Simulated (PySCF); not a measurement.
Ga(Cl)2(OH)(OH2) (Cl₂GaH₃O₂), SMILES O.[Cl][Ga]([OH])[Cl] (of its parts, which are bonded in the computed structure), neutral, multiplicity 1. Atoms are numbered in the order given.

```xyz
8

Ga    -0.1198     0.1410    -0.1004
Cl     1.5973     0.0456    -1.4044
Cl     0.2152     0.2237     2.0456
O     -1.6781     0.8058    -0.7290
H     -1.6079     1.5158    -1.3784
O     -1.1064    -1.6952    -0.1159
H     -1.9629    -1.3587    -0.4463
H     -1.2514    -1.9921     0.7981
```

Coordinates come from a B3LYP-D3(BJ)/def2-SVP optimisation. The structure was generated by enumeration; whether it is a known compound was not checked. The values are those of a single conformer.

Computed with PySCF with ωB97X/def2-TZVP.

Atomic charges (e):

| atom | Löwdin | meta-Löwdin |
|---|---|---|
| Ga1 | -0.61 | 0.86 |
| Cl2 | 0.16 | [?] |
| Cl3 | 0.14 | [?] |
| O4 | -0.24 | [?] |
| H5 | 0.17 | [?] |
| O6 | -0.03 | -0.55 |
| H7 | 0.21 | 0.39 |
| H8 | 0.20 | 0.38 |

### Question
Some entries are withheld; supply them. (An estimate is asked for; the answer gives what the named calculation found.)

### Answer

- Cl2, meta-Löwdin: -0.31
- Cl3, meta-Löwdin: -0.34
- O4, meta-Löwdin: -0.76
- H5, meta-Löwdin: 0.34
